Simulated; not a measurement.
Relaxation of a periodic cell of 22 atoms, B$_{9}$H$_{3}$N$_{10}$ (surface hBN monolayer, adsorbate NH3), to a largest force component of 0.03 eV/Å in at most 60 steps.

Theory: DFT PBE-D3(BJ), scalar-relativistic, plane waves, PAW. Settings: cutoff 420 eV, k mesh 2x2x1, gaussian smearing 0.05 eV, no spin polarisation.

```xyz
22
Lattice="7.5300 0.0000 0.0000 -3.7650 6.5212 0.0000 0.0000 0.0000 11.0000" Properties=species:S:1:pos:R:3:forces:R:3
B 0.000 0.000 1.000 0.86 -0.54 0.10
N 1.255 0.725 1.000 0.73 -0.20 0.13
B -1.255 2.174 1.000 1.32 1.02 -0.30
N 0.000 2.898 1.000 -0.61 0.39 0.16
B -2.510 4.347 1.000 0.06 0.67 -0.01
N -1.255 5.072 1.000 0.25 0.31 0.03
B 2.510 0.000 1.000 -2.42 -1.32 0.54
N 3.765 0.725 1.000 -0.77 0.12 -1.62
B 1.255 2.174 1.000 -0.52 -0.59 -1.29
N 2.510 2.898 1.000 -2.28 -1.72 -7.81
B 0.000 4.347 1.000 -0.40 -0.59 -0.16
N 1.255 5.072 1.000 -0.37 0.27 0.10
B 5.020 0.000 1.000 3.01 -4.00 -1.17
N 6.275 0.725 1.000 -1.17 0.21 -0.09
B 3.765 2.174 1.000 -1.14 2.92 -1.47
N 5.020 2.898 1.000 0.29 -0.69 -0.77
B 2.510 4.347 1.000 0.21 1.78 -0.05
N 3.765 5.072 1.000 0.35 0.42 -0.91
N 2.928 3.140 2.370 -1.22 1.76 11.56
H 4.602 1.208 1.410 1.23 0.46 3.78
H 3.399 3.949 2.950 0.82 0.16 0.06
H 1.992 3.147 2.950 1.74 -0.83 -0.81
```

Question: Where does it end, and by what steps?

Answer: The run converged. Limits of this set-up: coarse k mesh, slab without dipole correction. After 14 steps the energy has fallen by 11.085 eV; H20 moved furthest, 1.25 Å. The start is strongly strained (largest force component 12 eV/Å), so its close contacts needn't be bonds. Parted: N10–N19.

| step | energy less start (eV) | largest force component (eV/Å) | accepted |
| --- | --- | --- | --- |
| 0 | 0.0000 | 11.560 | yes |
| 1 | -2.8022 | 9.517 | yes |
| 2 | -6.4224 | 5.934 | yes |
| 3 | -8.0995 | 2.325 | yes |
| 4 | -8.8534 | 2.114 | yes |
| 5 | -9.5379 | 1.869 | yes |
| 6 | -10.1997 | 1.322 | yes |
| 7 | -10.6580 | 0.947 | yes |
| 8 | -10.8186 | 0.899 | yes |
| 9 | -10.9737 | 0.316 | yes |
| 10 | -11.0417 | 0.161 | yes |
| 11 | -11.0768 | 0.237 | yes |
| 12 | -11.0562 | 0.367 | no |
| 13 | -11.0840 | 0.036 | yes |
| 14 | -11.0849 | 0.017 | yes |

```xyz
22
Lattice="7.5300 0.0000 0.0000 -3.7650 6.5212 0.0000 0.0000 0.0000 11.0000" Properties=species:S:1:pos:R:3
B 0.082 -0.132 0.785
N 1.334 0.614 0.714
B -1.175 2.068 0.839
N 0.079 2.791 0.844
B -2.447 4.255 0.794
N -1.174 4.966 0.740
B 2.535 -0.138 0.799
N 3.836 0.616 1.119
B 1.345 2.073 0.800
N 2.584 2.775 0.861
B 0.095 4.247 0.843
N 1.326 4.967 0.952
B 5.151 -0.158 0.915
N 6.356 0.615 0.851
B 3.829 2.136 0.881
N 5.099 2.793 0.831
B 2.623 4.225 1.392
N 3.862 4.975 0.869
N 2.771 4.109 2.922
H 3.786 0.617 2.157
H 2.941 5.000 3.391
H 1.967 3.678 3.383
```

Whether the end is a true minimum wasn't checked by a vibrational analysis.

Time of the run: 110 s on 1 thread of Arm Neoverse V1, with other jobs on the host, peak memory 0.64 GiB.
